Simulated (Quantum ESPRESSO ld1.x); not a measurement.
Values are calculated unless marked as measured or tabulated.
The platinum ion Pt+, 77 electrons, occupied as [Xe] 4f14 5d9. Level of theory: Dirac Kohn-Sham, BLYP, spin-unpolarised, spherical densities, point nucleus; open shells fill j = l - 1/2 first (ld1.x of Quantum ESPRESSO 7.5).

Normalised radial functions P(r) = r R(r) (large component), r in bohr:

| r | 4f7/2 | 5p3/2 | 5d5/2 |
|---|---|---|---|
| 0.00237 | 0.0000 | 0.0066 | 0.0001 |
| 0.003161 | 0.0000 | 0.0112 | 0.0001 |
| 0.004217 | 0.0000 | 0.0186 | 0.0003 |
| 0.005624 | 0.0000 | 0.0305 | 0.0006 |
| 0.007561 | 0.0000 | 0.0497 | 0.0013 |
| 0.01009 | 0.0001 | 0.0780 | 0.0029 |
| 0.01345 | 0.0003 | 0.1179 | 0.0063 |
| 0.01794 | 0.0010 | 0.1694 | 0.0132 |
| 0.02393 | 0.0027 | 0.2268 | 0.0265 |
| 0.03217 | 0.0075 | 0.2736 | 0.0516 |
| 0.04291 | 0.0195 | 0.2747 | 0.0923 |
| 0.05723 | 0.0481 | 0.1907 | 0.1509 |
| 0.07633 | 0.1108 | 0.0005 | 0.2179 |
| 0.1018 | 0.2347 | -0.2463 | 0.2618 |
| 0.1369 | 0.4560 | -0.3967 | 0.2262 |
| 0.1826 | 0.7671 | -0.2536 | 0.0675 |
| 0.2435 | 1.1146 | 0.1759 | -0.1820 |
| 0.3247 | 1.3703 | 0.5551 | -0.3750 |
| 0.4331 | 1.3997 | 0.4471 | -0.3302 |
| 0.5777 | 1.1773 | -0.1834 | -0.0052 |
| 0.7767 | 0.7977 | -0.8771 | 0.4497 |
| 1.036 | 0.4359 | -1.0969 | 0.7665 |
| 1.382 | 0.1846 | -0.8357 | 0.8294 |
| 1.843 | 0.0583 | -0.4280 | 0.6857 |
| 2.458 | 0.0129 | -0.1467 | 0.4584 |
| 3.305 | 0.0017 | -0.0299 | 0.2419 |
| 4.407 | 0.0001 | -0.0035 | 0.0991 |
| 5.878 | 0.0000 | -0.0002 | 0.0280 |

4f7/2: eigenvalue -76.363 eV, 0 radial nodes, <r> = 0.520 bohr, 90 % of the charge inside 0.840 bohr. 5p3/2: eigenvalue -60.096 eV, 3 radial nodes at r = 0.0764, 0.219, 0.538 bohr, <r> = 1.14 bohr, 90 % of the charge inside 1.66 bohr. 5d5/2: eigenvalue -13.655 eV, 2 radial nodes at r = 0.198, 0.580 bohr, <r> = 1.69 bohr, 90 % of the charge inside 2.66 bohr.

Cost: the run behind this took 0.96 s (wall time) on one thread (processor not recorded).
